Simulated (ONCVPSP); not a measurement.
## PBE ONCV dataset for Rb, fully relativistic all-electron reference.

```json
{"Element": "rubidium", "Generator": "ONCVPSP 4.0.1", "Type": "optimised norm-conserving Vanderbilt (ONCV)", "Functional": "PBE", "Relativity": "fully relativistic", "Frozen core": "[Kr]", "Valence charge": "1", "Reference configuration": "4d1", "Partial waves": "s scattering state at 0.36 Ha: rc 3.20 bohr, ncon 3, nbas 7, qcut 1.9 1/bohr, 2 projectors, debl 3.2 Ha; p scattering state at 0.22 Ha: rc 3.80 bohr, ncon 4, nbas 8, qcut 2.1 1/bohr, 1 projector; 4d: rc 4.00 bohr, ncon 3, nbas 8, qcut 2.3 1/bohr, 1 projector", "Local potential": "polynomial inside 2.50 bohr (lpopt 5, dvloc0 6 Ha)", "Core correction": "Teter function, fcfact 2.25, rcfact 1.45"}
```

Open shells are filled in proportion to 2j + 1.

In the s channel the program set the typed energies aside and used 0.050, 3.250 Ha.

What the tests gave:

| Quantity | Value |
| --- | --- |
| Cutoffs needed | 2.5 Ha and 9.3 Ha (the cutoffs (Ha) at which the residual kinetic energy of the hardest occupied pseudo-wave falls to 1 and 0.1 mHa per electron) The cutoffs count occupied waves only; projector 2 of the s channel, the hardest unoccupied one, needs 24 Ha at the loose tolerance. |
| Ghost test | no bound ghost flagged but for a GHOST(-) flag that falls on a real empty level of the atom; GHOST(+) flagged for s at 103.6 eV, s at 259.8 eV |
| Configuration tests | 3 of 4 tests not solved or not reliable |
| rms error of d²Exc/dni dnj | 13.68 mHa without and 10.89 mHa with the model core |

Generation and tests took about 5.9 s on one core of a shared server CPU.
